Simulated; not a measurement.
All-electron atom: Pa V in [Hg] 5f1 6p4 7s2 (not the ground configuration).

Calculated with a radial shooting solver on a logarithmic mesh with Libxc functionals: scalar-relativistic Kohn-Sham, PBEsol, spin-unpolarised, spherical densities, point nucleus.

Energy parts (Ry):
| part | energy |
|---|---|
| total | -54389.3084 |
| kinetic | 63756.0255 |
| electron-nucleus | -137219.8513 |
| Hartree | 19983.0541 |
| exchange-correlation | -908.5366 |

Orbitals (lengths in bohr, moments of r in powers of bohr; r(max) is where P^2 peaks):
1s: occ. 2; eigenvalue (Ry) -8310.233; <r^2> 0.0002695; r(max) 0.008276
2s: occ. 2; eigenvalue (Ry) -1550.197; <r^2> 0.004035; r(max) 0.04909
2p: occ. 6; eigenvalue (Ry) -1292.581; <r^2> 0.003592; r(max) 0.04185
3s: occ. 2; eigenvalue (Ry) -392.5250; <r^2> 0.02585; r(max) 0.1389
3p: occ. 6; eigenvalue (Ry) -320.8509; <r^2> 0.02764; r(max) 0.1415
3d: occ. 10; eigenvalue (Ry) -257.8015; <r^2> 0.02299; r(max) 0.1155
4s: occ. 2; eigenvalue (Ry) -101.8807; <r^2> 0.1198; r(max) 0.3095
4p: occ. 6; eigenvalue (Ry) -78.46681; <r^2> 0.1396; r(max) 0.3305
4d: occ. 10; eigenvalue (Ry) -54.60992; <r^2> 0.1527; r(max) 0.3337
4f: occ. 14; eigenvalue (Ry) -29.18786; <r^2> 0.1538; r(max) 0.2906
5s: occ. 2; eigenvalue (Ry) -25.16116; <r^2> 0.5181; r(max) 0.6456
5p: occ. 6; eigenvalue (Ry) -17.95806; <r^2> 0.6587; r(max) 0.7173
5d: occ. 10; eigenvalue (Ry) -10.29456; <r^2> 0.9180; r(max) 0.8134
6s: occ. 2; eigenvalue (Ry) -6.55351; <r^2> 2.347; r(max) 1.358
6p: occ. 4; eigenvalue (Ry) -4.65227; <r^2> 3.299; r(max) 1.588
5f: occ. 1; eigenvalue (Ry) -3.38535; <r^2> 2.060; r(max) 1.068
7s: occ. 2; eigenvalue (Ry) -2.46055; <r^2> 9.702; r(max) 2.846

The highest occupied level is 7s at -33.478 eV. Summed over all electrons, <r^2> = 58.76 bohr^2, which gives a Langevin (diamagnetic) susceptibility term of -46.5 x 10^-6 cm^3/mol. The density falls to 0.001 e/bohr^3 at r = 4.36 bohr.

Run time: the run behind this took 0.26 s of wall time on one thread of Arm Neoverse N1. The host was shared with other jobs.
